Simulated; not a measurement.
The nuclear charge of neutral roentgenium is varied continuously with 111 electrons held in [Rn] 5f14 6d10 7s1 (a fixed model configuration). Calculated with a radial shooting solver on a logarithmic mesh with Libxc functionals: scalar-relativistic Kohn-Sham, BLYP, spin-polarised, spherical densities, finite nucleus; open shells are filled with parallel spins first (spin-orbit coupling, left out, can overturn this in heavy ions); Fermi nuclear charge, rms radius 6.05 fm (estimated from 0.836 A^(1/3) + 0.57 fm). By the Hellmann-Feynman theorem dE/dZ = E(electron-nucleus)/Z, the electronic potential at the nucleus (averaged over a nucleus of fixed radius). The scalar-relativistic energy here is not variational (the density holds large components alone), so the two differ by a part that grows with Z.

| Z | E (hartree) | E(electron-nucleus)/Z (hartree) | HOMO | e(HOMO) (eV) | <r> HOMO (bohr) |
|---|---|---|---|---|---|
| 110.75 | -45504.1048 | -1090.34 | 6d | -3.728 | 1.914 |
| 111 | -45782.7823 | -1095.41 | 6d | -6.061 | 1.863 |
| 111.25 | -46062.7856 | -1100.51 | 6d | -8.552 | 1.817 |
| 111.5 | -46344.1213 | -1105.63 | 6d | -11.186 | 1.776 |
| 111.75 | -46626.7965 | -1110.78 | 6d | -13.951 | 1.739 |
| 112 | -46910.8183 | -1115.95 | 6d | -16.838 | 1.705 |

The central difference of E at Z = 111 is -1117.362 hartree, to compare with the third column; the second derivative is -21.2 hartree.

Run times: 6 timed runs behind this needed 0.28 to 0.33 s of wall time each (median 0.28 s), on one thread (processor not recorded).
